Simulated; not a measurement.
Fm, configuration [Rn] 5f12.5 7s1.5 (fractional occupations, a model configuration).

Calculated with a radial shooting solver on a logarithmic mesh with Libxc functionals: Dirac Kohn-Sham, BLYP, spin-unpolarised, spherical densities, point nucleus; open shells fill j = l - 1/2 first.

Energy parts (Ry):
total: -69849.4216
kinetic: 90604.9630
electron-nucleus: -185073.9955
Hartree: 25746.1421
exchange-correlation: -1126.5312

Orbitals (lengths in bohr, moments of r in powers of bohr; <r^-3> diverges for s and p1/2; r(90%) holds 90 % of the orbital's charge):
| orbital | occ. | eigenvalue (Ry) | <1/r> | <r^-3> | r(90%) |
|---|---|---|---|---|---|
| 1s1/2 | 2 | -10479.09 | 145.0 | - | 0.0224 |
| 2s1/2 | 2 | -2021.562 | 37.36 | - | 0.0787 |
| 2p1/2 | 2 | -1953.149 | 37.16 | - | 0.0677 |
| 2p3/2 | 4 | -1522.610 | 25.12 | 48060 | 0.0828 |
| 3s1/2 | 2 | -523.0989 | 13.41 | - | 0.191 |
| 3p1/2 | 2 | -492.2465 | 13.27 | - | 0.184 |
| 3p3/2 | 4 | -390.8687 | 10.07 | 12370 | 0.212 |
| 3d3/2 | 4 | -344.1673 | 9.977 | 2221 | 0.188 |
| 3d5/2 | 6 | -324.7306 | 9.396 | 1620 | 0.196 |
| 4s1/2 | 2 | -139.2026 | 5.744 | - | 0.399 |
| 4p1/2 | 2 | -125.0177 | 5.619 | - | 0.400 |
| 4p3/2 | 4 | -97.49643 | 4.523 | 3418 | 0.454 |
| 4d3/2 | 4 | -75.62192 | 4.351 | 586.5 | 0.456 |
| 4d5/2 | 6 | -70.74760 | 4.146 | 414.8 | 0.471 |
| 4f5/2 | 6 | -41.91702 | 3.908 | 107.6 | 0.464 |
| 4f7/2 | 8 | -40.56332 | 3.831 | 99.48 | 0.472 |
| 5s1/2 | 2 | -31.73477 | 2.605 | - | 0.799 |
| 5p1/2 | 2 | -25.90722 | 2.488 | - | 0.830 |
| 5p3/2 | 4 | -18.77546 | 2.067 | 879.6 | 0.946 |
| 5d3/2 | 4 | -10.38402 | 1.846 | 129.2 | 1.06 |
| 5d5/2 | 6 | -9.33360 | 1.763 | 89.49 | 1.10 |
| 6s1/2 | 2 | -4.20763 | 1.073 | - | 1.80 |
| 6p1/2 | 2 | -2.50348 | 0.9430 | - | 2.05 |
| 6p3/2 | 4 | -1.45468 | 0.7497 | 116.1 | 2.54 |
| 7s1/2 | 1.5 | -0.25849 | 0.3135 | - | 6.00 |
| 5f5/2 | 6 | -0.23921 | 1.209 | 11.80 | 1.85 |
| 5f7/2 | 6.5 | -0.10002 | 1.157 | 10.32 | 2.00 |

The highest occupied level is 5f7/2 at -1.361 eV. The density falls to 0.001 e/bohr^3 at r = 4.87 bohr.

Timing: the run behind this took 0.52 s (wall time) on one thread (processor not recorded).
